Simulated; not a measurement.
Results of a calculation; reference values are marked as such.
Og36+, 82 electrons, occupied as [Xe] 4f14 5d(3/2: 4, 5/2: 5) 5f(5/2: 5, 7/2: 0) (not the ground configuration).

Code: a radial shooting solver on a logarithmic mesh with Libxc functionals. Model: Dirac Kohn-Sham, BLYP, spin-unpolarised, spherical densities, finite nucleus; Fermi nuclear charge, rms radius 6.14 fm (estimated from 0.836 A^(1/3) + 0.57 fm).

Energy parts (hartree):
| part | energy |
|---|---|
| total | -54245.8023 |
| kinetic | 83180.6515 |
| electron-nucleus | -152113.2941 |
| Hartree | 15426.9970 |
| exchange-correlation | -740.1567 |

Orbitals (lengths in bohr, moments of r in powers of bohr):
| orbital | occ. | eigenvalue (hartree) | <r> | <r^2> | <r^4> |
|---|---|---|---|---|---|
| 1s1/2 | 2 | -8183.392 | 0.008826 | 0.0001158 | 4.395e-08 |
| 2s1/2 | 2 | -1741.286 | 0.03612 | 0.001625 | 5.035e-06 |
| 2p1/2 | 2 | -1708.974 | 0.02737 | 0.001007 | 2.485e-06 |
| 2p3/2 | 4 | -1165.813 | 0.04194 | 0.002153 | 9.216e-06 |
| 3s1/2 | 2 | -502.1203 | 0.09672 | 0.01090 | 0.0001844 |
| 3p1/2 | 2 | -484.0798 | 0.08861 | 0.009357 | 0.0001444 |
| 3p3/2 | 4 | -351.3238 | 0.1145 | 0.01532 | 0.0003688 |
| 3d3/2 | 4 | -320.8601 | 0.09729 | 0.01113 | 0.0002187 |
| 3d5/2 | 6 | -299.8708 | 0.1041 | 0.01261 | 0.0002735 |
| 4s1/2 | 2 | -175.2000 | 0.2072 | 0.04874 | 0.003402 |
| 4p1/2 | 2 | -165.8566 | 0.2017 | 0.04663 | 0.003191 |
| 4p3/2 | 4 | -126.9852 | 0.2477 | 0.06979 | 0.007009 |
| 4d3/2 | 4 | -111.9940 | 0.2381 | 0.06535 | 0.006445 |
| 4d5/2 | 6 | -106.0868 | 0.2497 | 0.07161 | 0.007686 |
| 4f5/2 | 6 | -86.61356 | 0.2278 | 0.05960 | 0.005868 |
| 4f7/2 | 8 | -84.82660 | 0.2331 | 0.06226 | 0.006359 |
| 5s1/2 | 2 | -74.93126 | 0.3987 | 0.1779 | 0.04333 |
| 5p1/2 | 2 | -70.49033 | 0.4006 | 0.1804 | 0.04509 |
| 5p3/2 | 4 | -58.02087 | 0.4764 | 0.2541 | 0.08834 |
| 5d3/2 | 4 | -51.25344 | 0.4874 | 0.2679 | 0.1003 |
| 5d5/2 | 5 | -49.40912 | 0.5058 | 0.2881 | 0.1156 |
| 5f5/2 | 5 | -41.07817 | 0.5224 | 0.3101 | 0.1391 |
| 5f7/2 | 0 | -40.56981 | 0.5304 | 0.3194 | 0.1472 |

The highest occupied level is 5f5/2 at -1117.8 eV. Summed over all electrons, <r^2> = 8.049 bohr^2, which gives a Langevin (diamagnetic) susceptibility term of -6.37 x 10^-6 cm^3/mol.

Run time: the calculation behind this took 0.11 s on one thread (processor not recorded).
